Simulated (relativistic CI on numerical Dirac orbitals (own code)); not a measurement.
**Radial parameters of Ac IV**

Computed by Dirac-Coulomb-Breit CI, separate exchange-only KLI orbitals for each configuration, model QED (radiative potential, 1s self-energy scaled to tabulated hydrogen-like ionisation energies), valence Slater integrals scaled by 0.85, P86 correlation energy added to each configuration (own radial code, finite nucleus).

Slater integrals F^k, G^k are unscaled and averaged over j, outside the closed core [Xe] 4f14 5d10; ζ comes from projecting the Hamiltonian with its Breit term on Σ l·s of the shell.

- 6s²6p⁵6d: ζ(6p) = 39076, F^2(6p,6d) = 40292, G^1(6p,6d) = 42896, G^3(6p,6d) = 27307, ζ(6d) = 1544.9 cm⁻¹; <r>(6p) = 1.91, <r^2>(6p) = 4.092, <r>(6d) = 2.715, <r^2>(6d) = 8.301 (bohr units).
- 6s²6p⁵6f: ζ(6p) = 40291, F^2(6p,6f) = 10021, G^2(6p,6f) = 1531.3, G^4(6p,6f) = 1418.8, ζ(6f) = 117.57 cm⁻¹; <r>(6p) = 1.89, <r^2>(6p) = 3.999, <r>(6f) = 5.354, <r^2>(6f) = 31.93 (bohr units).
- 6s²6p⁵5f: ζ(6p) = 37413, F^2(6p,5f) = 51637, G^2(6p,5f) = 41532, G^4(6p,5f) = 29430, ζ(5f) = 730.72 cm⁻¹; <r>(6p) = 1.938, <r^2>(6p) = 4.21, <r>(5f) = 1.77, <r^2>(5f) = 3.824 (bohr units).

In this model ζ of a weakly bound d, f or g electron outside closed shells comes out too small, for d by up to a factor of two or three and at times with the wrong sign; that of an outer p electron is too small as well.

Correlation outside the listed configurations is missing or only estimated: errors of thousands of cm⁻¹ between configurations and terms are usual at this charge. Rates and lifetimes follow the computed energies and can be off by large factors. The fine structure of a lone outer electron comes out too small, for d and f at times inverted, and misplaced configurations move strength between like terms.

Averages of the first 10 configurations, taken without configuration mixing, which lowers the lowest level and can move excited configurations by several eV; other configurations of the list can lie among them:

```
Configuration  Parity  States  Average energy above the lowest level (eV)
       6s²6p⁶    even       1                                         0.0
     6s²6p⁵6d     odd      60                                        21.6
     6s²6p⁵6f    even      84                                        35.1
     6s²6p⁵5f    even      84                                        22.6
     6s²6p⁵7s     odd      12                                        22.9
     6s²6p⁵7p    even      36                                        28.1
      6s6p⁶6d    even      20                                        45.3
     6s²6p⁵8s     odd      12                                        34.0
     6s²6p⁵7d     odd      60                                        34.1
     6s²6p⁵8p    even      36                                        36.2
```

Run time: the run behind this took 1.5 s of wall time on one thread of Arm Neoverse V2. The host was shared, so the time is rough.
